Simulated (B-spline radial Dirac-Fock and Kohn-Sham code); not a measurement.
**Auger decay of the L1 hole in Cm²⁺**

System: Cm²⁺, configuration [Rn] 5f8.

Method: independent-particle radiative and Coulomb Auger rates from relativistic LDA hole-state orbitals, with Dirac-Fock energies. Computed with a radial finite-basis atomic code. Kinetic energies are configuration averages from the vacuum level; the two-hole energies are estimated from single-hole states.

| transition | kinetic energy (eV) | width (meV) | share (%) |
| --- | --- | --- | --- |
| L1-L2N7 | 344.4 | 266 | 1.9 |
| L1-L3M3 | 576.0 | 431 | 3.1 |
| L1-L3M4 | 1172.9 | 3410 | 24.7 |
| L1-L3M5 | 1400.7 | 4090 | 29.7 |
| L1-L3N1 | 3796.5 | 252 | 1.8 |
| L1-L3N4 | 4567.3 | 544 | 3.9 |
| L1-L3N5 | 4624.2 | 635 | 4.6 |
| L1-L3N6 | 5011.3 | 341 | 2.5 |
| L1-L3N7 | 5026.3 | 405 | 2.9 |
| L1-M4M5 | 16170.7 | 284 | 2.1 |

Coster-Kronig rates are the weakest part of this model and often come out 1.5 to 2.5 times too large. The listed channels hold 77 % of the non-radiative rate. Summed by principal shells, of 13.8 eV in all: LLM 57.5 %, LLN 20.7 %, LMM 10.3 %, LLO 4.7 %, LMN 4.6 %, LMO 1.0 %.
